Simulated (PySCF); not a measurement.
Computed magnetic data of one metal complex (SC-NEVPT2 in the d shell, PySCF, with spin-orbit coupling):

| T / K | χT / cm³ K mol⁻¹ | μeff / μB |
| --- | --- | --- |
| 2 | 2.027 | 4.03 |
| 5 | 2.348 | 4.33 |
| 10 | 2.628 | 4.58 |
| 20 | 2.780 | 4.71 |
| 30 | 2.820 | 4.75 |
| 50 | 2.848 | 4.77 |
| 75 | 2.863 | 4.79 |
| 100 | 2.872 | 4.79 |
| 150 | 2.886 | 4.80 |
| 200 | 2.898 | 4.81 |
| 250 | 2.909 | 4.82 |
| 300 | 2.920 | 4.83 |

Powder magnetisation at 2 K: 0.85 μB at 0.5 T, 1.45 μB at 1 T, 2.06 μB at 2 T, 2.37 μB at 3 T, 2.77 μB at 5 T, 3.09 μB at 7 T.

Problem. Which of these complexes, all computed at model or optimised geometries, gave the data?
A. MnF3 (d4, trigonal planar)
B. [Fe(NCS)6]4- (d6, octahedral)
C. [CrCl5]3- (d4, square pyramidal)
D. Cr(SH)2 (d4, linear)

Solution. D. Cr(SH)2 (d4, linear) has NEVPT2: 2S+1 = 5, 4.83 μB at 300 K, 4.58 μB at 10 K, 3.09 μB at 7 T. The others: [CrCl5]3- (d4, square pyramidal) has NEVPT2: 2S+1 = 5, 4.88 μB at 300 K, 4.80 μB at 10 K, 3.68 μB at 7 T; [Fe(NCS)6]4- (d6, octahedral) has NEVPT2: 2S+1 = 5, 5.68 μB at 300 K, 5.08 μB at 10 K, 3.63 μB at 7 T; MnF3 (d4, trigonal planar) has NEVPT2: 2S+1 = 5, 4.87 μB at 300 K, 4.68 μB at 10 K, 3.15 μB at 7 T.

Time and hardware: 4 timed runs behind this (inputs of 4 to 19 atoms) needed 5.9 s to 2.6 min of wall time each, on one thread of various Arm Neoverse and Intel Xeon processors. The hosts were shared, so the times are rough.
